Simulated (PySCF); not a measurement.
Compound: C4H6GeO.
SMILES: `[GeH3][c]1ccco1`

Level: CAM-B3LYP/def2-SVPD in PySCF, non-relativistic, on one gas-phase PBE0-D3(BJ)/def2-SVP geometry that isn't relaxed in the solvent. The solvent is an IEF-PCM continuum (cavity from Bondi-type radii × 1.2), and excitations are vertical TDDFT with non-equilibrium linear response and a frozen core. The model holds no explicit solvent molecules, cavitation or dispersion. Spin–orbit coupling is left out although an atom past zinc is present.

| run | E − E(gas) (kcal/mol) | HOMO (eV) | HOMO–LUMO gap (eV) | dipole (D) | lowest singlet (eV) | static polarisability (au) |
| --- | --- | --- | --- | --- | --- | --- |
| gas | 0.00 | -7.99 | 8.87 | 0.83 | 5.98 | 79.4 |
| P | -1.62 | -7.97 | 8.87 | 1.03 | 5.85 | 98.6 |
| Q | -2.31 | -7.98 | 8.88 | 1.12 | 5.85 | 107.9 |

Question: The runs were made in chloroform and dimethylsulfoxide. Which run belongs to which solvent?

Answer: P = chloroform, Q = dimethylsulfoxide. The dielectric constants are 4.711 (chloroform), 46.83 (dimethylsulfoxide), and the energy falls further as ε rises. The optical constants n² used for the excitations are 2.09, 2.19 in the same order. In this model the ground state sees the solvent through ε alone.

Question: How constant is the ratio of the lowering to (ε − 1)/(2ε + 1)?

Answer: 
```tsv
solvent	(ε − 1)/(2ε + 1)	E − E(gas) (kcal/mol)	ratio (kcal/mol)	polarisation term (kcal/mol)
chloroform	0.356	-1.62	-4.6	-1.76
dimethylsulfoxide	0.484	-2.31	-4.8	-2.61
```

The ratio changes by +4.8 % in size from chloroform to dimethylsulfoxide. The polarisation term is half the interaction of the solute with the induced surface charges.

Timing: 3 timed runs behind this (TDDFT CAM-B3LYP/def2-SVPD; inputs of 12 atoms) took 45 to 63 s of wall time each, on one thread (processor not recorded).
